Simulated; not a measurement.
Two isomers of C2H5BS: A = `CB1CS1`, B = `BSC=C`.

Isolated molecules relaxed with PBE0-D4/def2-TZVP; ΔE leaves out vibrations. CCSD(T)/CBS is the MP2 limit (def2-TZVPP, def2-QZVPP) plus CCSD(T) − MP2 in def2-TZVPP, frozen cores. Functionals use def2-TZVPP. B3LYP here is the variant with VWN-RPA as its local correlation; programs differ in this. One conformer a species, not always the lowest.

Which isomer does CCSD(T)/CBS put lower? Give the gap. (Estimate.)

Computed: A, by 15.4 kcal/mol.

Give E(B) − E(A) in kcal/mol with LDA (SPW92), B3LYP, BLYP-D4, B3LYP-D4, CCSD(T)/def2-TZVPP, PBE-D4, r2SCAN-D4. (Estimate.)

The program gave: LDA (SPW92) 20.5, B3LYP 13.8, BLYP-D4 12.0, B3LYP-D4 13.6, CCSD(T)/def2-TZVPP 15.3, PBE-D4 17.7, r2SCAN-D4 18.1. None reverses the order clearly.

Does the order hold for the free energy at 298.15 K (harmonic terms from PBE0-D4)? (Estimate.)

The program gave: Yes: G(B) − G(A) = +13.8 kcal/mol, for one conformer each.

Largest T1 diagnostic: 0.014.

From BLYP to BHLYP (50 % exact exchange), in def2-TZVPP and without D4, E(B) − E(A) moves by +1.8 kcal/mol. In def2-TZVPP, CCSD(T) changes the Hartree–Fock value by +4.6 kcal/mol (the triples alone add +0.1 kcal/mol) and MP2 changes it by +7.4 kcal/mol.

Wall-clock times of runs on species here (9 atoms): BLYP-D4/def2-TZVPP single point (2 runs), 1.6 to 1.9 s each; PBE0-D4/def2-TZVP vibrational analysis (2 runs), 79 s to 1.8 min each. They ran on 2 threads of AMD EPYC 7B13 or AMD EPYC 9B14. The hosts were shared, and the program was a development build.
